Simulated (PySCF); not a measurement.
## Md⁸¹⁺: ionisation energy

Md⁸¹⁺ [Ar] 3d2 [3d3/2^2, M_J = 2] → Md⁸²⁺ [Ar] 3d1 [3d3/2^1, M_J = 3/2], as a difference of total energies. All numbers are calculated (PySCF 2.14, the two-component X2C-1e Hamiltonian, in an even-tempered Gaussian basis (14 s from 34 bohr⁻², ratio 2.8; 13 p from 44 bohr⁻², ratio 2.8; 8 d from 44 bohr⁻², ratio 2.8; 3 f from 140 bohr⁻², ratio 3)). Correlated levels: [Ne] frozen; the 68 highest virtual spinors dropped. "Screened" scales the spin-orbit matrix elements by Boettger's factors to mimic the two-electron term; Breit and QED terms are absent.

| method | ionisation energy (eV) |
| --- | --- |
| GHF (spin-free) | 11176.9 |
| GMP2 (spin-free) | 11176.5 |
| GHF (screened spin-orbit) | 11362.9 |
| GMP2 (screened spin-orbit) | 11362.8 |

Breit and QED terms and the two-electron picture change are absent.

The spin-free rows relax to the high-spin LS determinant and lack the spin-orbit shift.

The labels give the starting determinants; with spin-orbit coupling the two ends relaxed to ⟨J²⟩ = 6.00, ⟨L²⟩ = 10.18, ⟨S²⟩ = 1.71 and ⟨J²⟩ = 3.75, ⟨L²⟩ = 6.25, ⟨S²⟩ = 1.00.

For comparison: 11350 ± 160 eV (theoretical estimate listed by NIST; NIST Atomic Spectra Database, ionization energies).
